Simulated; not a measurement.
The numbers below are computed, except where a source is named.
Effect of the nuclear size on the curium ion Cm33+, [Kr] 4d10 4f14 5s2 5p1. Code: a radial shooting solver on a logarithmic mesh with Libxc functionals. Model: Dirac Kohn-Sham, relativistic LDA (MacDonald-Vosko exchange, VWN5 correlation), spin-unpolarised, spherical densities, finite nucleus; open shells fill j = l - 1/2 first; Fermi nuclear charge, rms radius 5.8153 fm. The rms radius is varied about that value; shifts are against it.

rms radius (fm)  total energy shift (eV)  density at nucleus (e/bohr^3)  1s1/2 shift (meV)  2s1/2 shift (meV)  4s1/2 shift (meV)  4p1/2 shift (meV)  5s1/2 shift (meV)  5p1/2 shift (meV)  6s1/2 (empty) shift (meV)
5.2105                              -103                      9.118e+06             -39200              -6910               -460              -35.9               -147              -9.97                      -66.3
5.4082                             -70.1                      8.908e+06             -26600              -4680               -312              -24.4              -99.8              -6.76                      -44.9
5.8153                                 0                      8.513e+06              0.000              0.000              0.000              0.000              0.000              0.000                      0.000
6.327                               90.7                      8.075e+06              34500               6060                404               31.7                129               8.81                       58.1
6.6178                               144                       7.85e+06              54500               9580                638               50.2                204               14.0                       92.0

Slopes of the eigenvalues against <r^2> in GHz/fm^2, as finite differences over the two radii next to the reference (eigenvalue slopes, not the field-shift constants of lines): 1s1/2 1370000, 2s1/2 241000, 4s1/2 16000, 4p1/2 1260, 5s1/2 5140, 5p1/2 349, 6s1/2 (empty) 2310.

Cost: 5 timed runs behind this took 0.18 s of wall time each, on one thread (processor not recorded).
